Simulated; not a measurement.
C5H5Tl, charge -2, singlet, at a GFN2-xTB geometry of the parent state (such geometries of metal compounds can be far from the true shape) (a state made from the parent by changing its charge) (core potentials on Tl) (a gas-phase anion, which may not be bound at this level); HF/def2-SVP.

The input:
Input:
```yaml
crystal:
  periodic: [false, false, false]
  atoms:
    - {symbol: Tl, position_ang: [0.49955650, 0.05432898, -0.46385406]}
    - {symbol: C, position_ang: [-0.57076830, -1.21031528, 1.33460886]}
    - {symbol: C, position_ang: [-1.77067056, -1.01348084, 0.53804571]}
    - {symbol: C, position_ang: [-2.04537472, 0.32974821, 0.39952375]}
    - {symbol: C, position_ang: [-1.04926125, 1.12938587, 1.09332463]}
    - {symbol: C, position_ang: [-0.10995592, 0.16341922, 1.80270906]}
    - {symbol: H, position_ang: [-0.51638746, -2.06795827, 2.00917007]}
    - {symbol: H, position_ang: [-2.39607902, -1.82261880, 0.17164438]}
    - {symbol: H, position_ang: [-2.92084912, 0.74336513, -0.09297552]}
    - {symbol: H, position_ang: [-1.35954621, 2.05486012, 1.58399992]}
    - {symbol: H, position_ang: [0.00496998, 0.29916092, 2.89106764]}
basis:
  gaussian:
    orbitals: def2-SVP
hamiltonian:
  xc: hf
total_charge: -2
```

Task: What does the program print? Leave out banner, timings and long lists.

Result: 
```
Functional definition: HF
1345 factors; integrals over basis functions are off by at most 1.6e-3 eV
mean field evaluation 1: about -9872.4152 eV, gradient 5.2e1 eV
mean field evaluation 2: about -9872.5602 eV, gradient 5.2e1 eV
mean field evaluation 4: about -9883.0089 eV, gradient 7.8e0 eV
mean field evaluation 8: about -9883.3651 eV, gradient 1.1e0 eV
mean field evaluation 16: about -9883.4074 eV, gradient 3.3e-5 eV
mean field evaluation 32: about -9883.3168 eV, gradient 8.3e-1 eV
mean field evaluation 64: about -9877.1258 eV, gradient 3.6e1 eV
mean field evaluation 96: about -9882.1249 eV, gradient 1.9e0 eV
mean field evaluation 128: about -9882.4498 eV, gradient 1.6e0 eV
mean field -9883.40743642 eV, -363.2085240741 hartree, gradient 2.4e-5 eV, S^2 0.000000; 3 other end points of the search recorded, 0 dependent functions left out
reference -9883.40743642 eV, -363.2085240741 hartree; 29, 29 occupied and 92, 92 virtual orbitals, 1345 factors
Total energy: -9883.40743642 eV, -363.2085240741 hartree
```
